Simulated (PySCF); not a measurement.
# Core-level binding energies of (H2Al-mu-Et)2

(H2Al-mu-Et)2, C4H14Al2.
Z-matrix (Å and degrees, PBE0-D3(BJ)/def2-SVP geometry), rows numbered from 1:
```
Al
H   1  1.5875
H   1  1.5890  2  124.18
C   1  2.1639  2  105.25  3   123.64
C   4  1.5360  1  135.15  2  -153.11
Al  4  2.1435  1   71.98  2   128.30
H   6  1.5869  4  104.77  1  -130.38
H   6  1.5896  4  109.49  1    95.10
C   1  2.1447  2  103.34  3  -127.09
C   9  1.5312  1  114.08  2   -20.34
H   4  1.1117  1   71.73  2   -59.07
H   4  1.1043  1  113.31  2    36.94
H   5  1.1043  4  112.45  1  -106.39
H   5  1.1013  4  111.46  1   134.24
H   5  1.0997  4  111.17  1    13.13
H   9  1.1115  1   78.85  2    86.71
H   9  1.1108  1  133.88  2   177.82
H  10  1.1000  9  111.27  1    20.19
H  10  1.1014  9  111.81  1   140.59
H  10  1.1002  9  111.25  1   -99.14
```

Level of theory: delta-SCF UKS SCAN, pcX-2 on the ionised atom, pcseg-1 elsewhere, spin-free X2C in PySCF. Binding energies are ΔSCF values: E(core-ionised, relaxed orbitals) − E(ground state) at a fixed geometry, referred to the vacuum level.

Task: Give the core binding energies atom by atom.

Result: 
| atom(s) | bonded to | level | binding energy (eV) | above the level's lowest (eV) | count |
| --- | --- | --- | --- | --- | --- |
| Al1 | 2 C and 2 H | Al 1s | 1566.27 | 0.00 | 1 |
| C5 | C and 3 H | C 1s | 291.01 | +0.54 | 1 |
| C4 | C, 2 H and 2 Al | C 1s | 290.47 | 0.00 | 1 |

Lowest listed C 1s: C4, bonded to C, 2 H and 2 Al. Highest, 0.54 eV above it: C5, bonded to C and 3 H.

Task: What is the longest wavelength that can ionise C 1s of C5 vertically?

Result: λ = hc/E = 12398.42 eV Å / 291.01 eV = 42.605 Å.

Task: Give the binding energy of C 1s of C5 in hartree and in kJ/mol.

Result: 291.01 eV = 10.6944 Eh = 28078 kJ/mol.

The list is incomplete; no value stands for C 1s of C9, C10 or Al 1s of Al6. Geometry: PBE0-D3(BJ)/def2-SVP; no solvent, vibrations or thermal averaging.

The run took 49 s wall on an Arm Neoverse V1 with one thread, shared host with 32 logical CPUs at a one-minute load of 13, and the process peaked at 0.72 GiB of memory.
